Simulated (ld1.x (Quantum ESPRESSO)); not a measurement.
**PBEsol RRKJ dataset for Ta, fully relativistic all-electron reference.**

ld1.x (Quantum ESPRESSO) 7.5 input, shortened:

```
&input
   title='Ta', zed=73., rel=2, dft='PBESOL', iswitch=3,
   config='[Xe] 4f14 5d3 6s0 6p0', rel_dist='average'
 /
 &inputp
   pseudotype=2, tm=.false., lloc=0,
   nlcc=.false.
 /
4
6P  2  1   0.00   0.00  2.55  2.55  0.0
5D  3  2   3.00   0.00  1.80  1.80  0.0
4F  4  3  14.00   0.00  0.50  0.50  0.0
6S  1  0   0.00   0.00  2.10  2.10  0.0
 &test
   configts(1)='4f14 5d3 6s0 6p0'
 /
```

Open shells are filled in proportion to 2j + 1 (rel_dist='average').

All-electron outer shells of the reference configuration (PBEsol, scalar-relativistic, ld1.x):

```csv
shell,level (eV),outermost node (bohr),outermost maximum (bohr)
5s,-88.59,0.54,0.98
5p,-54.98,0.58,1.13
4f,-40.30,–,0.44
6s,-18.37,1.31,2.55
5d,-18.32,0.65,1.54
6p,-12.40,1.56,3.23
```

(1) Does the generator finish with these settings?

Answers

(1) No. ld1.x (Quantum ESPRESSO) 7.5 stopped with "run_pseudo: Errors in PS-KS equation": the pseudo-atom solver did not find the valence states with the expected number of nodes, which is the usual sign of a ghost state. Before that it printed "Warning: n=4, l=3 expected 0 nodes, found 1".

The run behind this lasted 2 s of wall time on one thread (processor not recorded).
